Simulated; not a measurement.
Reaction (formal exchange of groups at a Zr–N bond): `CC[N](CC)[Zr]([OH])([Cl])[N](C)C` + `C#C` → `C#[C][Zr]([OH])([Cl])[N](C)C` + `CCNCC`

Calculated with an electronic-structure code (gas phase, PBE0-D4/def2-TZVP geometries, no zero-point term in ΔE). CCSD(T)/CBS is the MP2 limit (def2-TZVPP, def2-QZVPP) plus CCSD(T) − MP2 in def2-TZVPP, frozen cores. This one scheme is used for every species. Functionals use def2-TZVPP. B3LYP here is the variant with VWN-RPA as its local correlation; programs differ in this. def2 core potentials past Kr. For Zr outer-core shells are correlated without core-valence functions, which leaves a few kJ/mol of doubt a bond. Each species was taken in one conformer, which may not be the lowest.

CCSD(T)/CBS gives +0.43 eV.

Q: Another level gave +0.27 eV. Which?
A. B3LYP/def2-TZVPP
B. SCS-MP2/def2-TZVPP
C. MP2/def2-TZVPP
D. r2SCAN0/def2-TZVPP

A: D. r2SCAN0 0.27, B3LYP 0.16, MP2/def2-TZVPP 0.46, SCS-MP2/def2-TZVPP 0.38 eV.

Largest T1 diagnostic among the species: 0.016.

At CCSD(T), def2-SVP lies +0.09 eV from the extrapolated value and def2-TZVPP −0.01 eV. The D4 term adds +0.24 eV with B3LYP and +0.15 eV with PBE0; it sums over pairs of atoms, weighted by their polarisabilities, and B3LYP, whose exchange is more repulsive, gets the larger term.

CCSD(T)/CBS has its own doubt, a few kJ/mol and more with outer-core shells, so smaller differences from it don't rank the levels.

Wall times of runs on species here (4 to 28 atoms): PBE0-D4/def2-TZVPP single point (4 runs), 0.4 to 14 s each on 2 to 11 threads, plus one NVIDIA H100 GPU for 2 of the runs; PBE0-D4/def2-TZVP vibrational analysis (3 runs), 6 s to 4 min each on 2 to 4 threads, plus one NVIDIA H100 GPU for one of the runs. They ran on AMD EPYC 7R13 or Arm Neoverse V2 (where recorded). Some hosts and some GPUs were shared, so the times are rough. The program was a development build.
